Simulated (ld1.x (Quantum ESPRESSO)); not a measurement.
# plutonium (Pu) ultrasoft: all-electron and pseudo phase curves

plutonium, ultrasoft, made with ld1.x (Quantum ESPRESSO) 7.5 (PBEsol, scalar-relativistic). Core [Xe] 4f14, reference 5d10 5f6 6s2 6p6 6d0 7s0 7p0 (charge +2). Waves: 6s (bound): rcut 1.80, rcutus 2.35 bohr; 7s (bound, empty): rcut 1.80, rcutus 2.35 bohr; 6p (bound): rcut 2.55, rcutus 2.90 bohr; 7p (bound, empty): rcut 2.55, rcutus 2.90 bohr; 5d (bound): rcut 1.10, rcutus 1.25 bohr; 6d (bound, empty): rcut 1.10, rcutus 1.25 bohr; 5f (bound): rcut 1.30, rcutus 1.80 bohr; 5f channel at 0.2 Ry: rcut 1.30, rcutus 1.80 bohr. Local part: all-electron potential smoothed inside 1.00 bohr (lloc = -1). Core correction: a·sin(br)/r model core inside 1.05 bohr. Augmentation charge: PSQ, radius 1.15 bohr.

The phase is arctan(r·u′/u) with u = r·R(r), unwrapped; energies in Ry, scanned from -11 to 5 Ry. A pole is an energy at which the radial function vanishes at the test radius. The pseudo phase is shifted by a multiple of π to meet the all-electron one at the reference energy, and phase errors are pseudo minus all-electron; the curves can meet again beyond the range given. Levels narrower than the energy grid can be missing from the lists of poles. Where the grid stepped over a known ghost or core level, its pole and its step of π were put in at the level’s energy. n/a: not evaluated, since a narrow level or a reset projector energy made the automatic matching unsafe.

For each channel, where are the poles, and over which energies does the pseudopotential scatter like the atom?

```json
{"channel": "s", "radius (bohr)": "3.16", "reference energy (Ry)": "-1.06", "poles, all-electron": "-4.56, 0.99", "poles, pseudo": "-4.56, 1.02", "unbroken range about the reference energy with phases within 0.05 rad": "n/a", "phase error 1 Ry above the reference energy (rad)": "n/a"}
{"channel": "p", "radius (bohr)": "3.16", "reference energy (Ry)": "-0.70", "poles, all-electron": "-2.48, 2.66", "poles, pseudo": "-2.47, 3.36", "unbroken range about the reference energy with phases within 0.05 rad": "below -0.1", "phase error 1 Ry above the reference energy (rad)": "+0.141"}
{"channel": "d", "radius (bohr)": "3.16", "reference energy (Ry)": "-0.96", "poles, all-electron": "-0.20", "poles, pseudo": "-0.20", "unbroken range about the reference energy with phases within 0.05 rad": "the whole range", "phase error 1 Ry above the reference energy (rad)": "-0.000"}
{"channel": "f", "radius (bohr)": "3.16", "reference energy (Ry)": "-1.12", "poles, all-electron": "-1.04, 2.62", "poles, pseudo": "-2.49, -1.04, 2.65", "unbroken range about the reference energy with phases within 0.05 rad": "-2.5 to 4.5", "phase error 1 Ry above the reference energy (rad)": "+0.000"}
```

Note: ghost states, extra bound levels that the all-electron valence spectrum of the same l lacks: s at -78.0 eV, f at -33.9 eV (p, d not tested). A true bound ghost makes a file unfit for plane-wave use. Its overlap operator is not positive definite in a basis up to 400 Ry (lowest eigenvalue p -0.60, d -0.21), so the file is unfit for use: the generalised eigenproblem breaks down once the basis is large enough, and its test numbers describe a broken file.

Phases in the d channel:

```
E (Ry)  all-electron  pseudo
-11.00         1.470   1.470
-10.52         1.468   1.468
-10.04         1.465   1.465
 -9.56         1.462   1.462
 -9.08         1.459   1.459
 -8.60         1.456   1.456
 -8.12         1.452   1.452
 -7.64         1.447   1.447
 -7.16         1.442   1.442
 -6.68         1.437   1.437
 -6.20         1.431   1.431
 -5.72         1.423   1.423
 -5.24         1.415   1.415
 -4.76         1.404   1.405
 -4.28         1.392   1.392
 -3.80         1.376   1.376
 -3.32         1.354   1.354
 -2.84         1.322   1.322
 -2.36         1.270   1.270
 -1.88         1.164   1.164
 -1.40         0.789   0.789
 -0.92        -0.971  -0.971
 -0.44        -1.486  -1.486
  0.04        -1.629  -1.629
  0.52        -1.722  -1.722
  1.00        -1.827  -1.828
  1.48        -2.020  -2.023
  1.96        -2.654  -2.668
  2.44        -3.978  -3.990
  2.92        -4.398  -4.403
  3.40        -4.541  -4.543
  3.88        -4.613  -4.615
  4.36        -4.659  -4.661
  4.84        -4.694  -4.696
```

The phases are scanned on a grid, which can step over a narrow ghost, so a range of agreement may be shorter than given.

Time and hardware: the calculation behind this needed 2.9 s (wall time) on one thread (processor not recorded).
